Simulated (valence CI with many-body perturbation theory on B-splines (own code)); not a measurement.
## No70+: what the settings do

Computed by valence CI with perturbative core correlation (CI+MBPT): four valence electrons over a frozen Dirac-Fock core [Ar] 3d10, a basis of 6 s, 6 p, 5 d, 3 f, 1 g functions for each j, with the one-electron correlation potential Σ1, the two-electron term Σ2, the three-electron term Σ3, Breit, model QED; selected CI, second order for the rest, scaled by the run's own slope (own B-spline code, finite nucleus).

No measured spectrum was set against this ion. As an estimate, large intervals hold to a few tenths of a per cent, small ones and those within an open d or f shell to about a per cent.

The reference run has the lowest level (4s^2 4p1/2^2) J=0 and an ionisation energy of 5753.73 eV. Its largest variational space holds 9998 state functions.

Levels are named by their leading jj configuration (3d3/2^4 stands for four electrons in 3d with j = 3/2), which in mixed levels can hold well under half, so a name can repeat and another be missing.

Changed runs:
A. size limit of the variational space 10000 → 1500
B. correlating orbitals by l 3 3 3 2 1 → 4 4 0 0 0
C. Breit term on → off; QED terms on → off
D. Davidson iteration limit 60 → 1 (bad on purpose)

Excitation energies of the reference run in cm⁻¹, and shifts in cm⁻¹:

| Level | Reference | A | B | C | D |
| --- | --- | --- | --- | --- | --- |
| (4s^2 4p1/2 4p3/2) J=1 | 4407100 | -3.7 | -161 | +47470 | +506 |
| (4s^2 4p1/2 4p3/2) J=2 | 4458900 | -10 | +320 | +48754 | +852 |
| (4s 4p1/2^2 4p3/2) J=2 | 5851680 | -11 | -95 | +51220 | +616 |
| (4s 4p1/2^2 4p3/2) J=1 | 6030290 | -10 | +554 | +50715 | +426 |
| (4s^2 4p1/2 4d3/2) J=2 | 6468970 | -10 | +929 | +62667 | +704 |
| (4s^2 4p1/2 4d3/2) J=1 | 6719160 | -12 | +2265 | +61145 | +445 |
| (4s^2 4p1/2 4d5/2) J=2 | 7461370 | -13 | +1260 | +73410 | +977 |
| (4s^2 4p1/2 4d5/2) J=3 | 7477420 | -7.7 | +1795 | +75493 | +707 |
| (4s 4p1/2^2 4d3/2) J=1 | 7929660 | -5.2 | +1050 | +63155 | +526 |
| (4s 4p1/2^2 4d3/2) J=2 | 7982850 | -12 | +1487 | +64458 | +1085 |
| (4s 4p1/2^2 4d5/2) J=3 | 8888110 | -8.2 | +1232 | +77643 | +821 |
| (4s^2 4p3/2^2) J=2 | 8907480 | -6.6 | +266 | +94806 | +765 |
| Ionisation energy (eV) | 5753.73 | 0 | -0.13 | +12.17 | -0.00024 |

Run D: The Davidson iterations stopped at their limit.

Run times: 5 timed runs behind this (1 unconverged or failed) lasted 20 to 29 s of wall time each (median 27 s), on one thread of Intel Xeon Platinum 8375C (Ice Lake). The hosts were shared with other jobs.
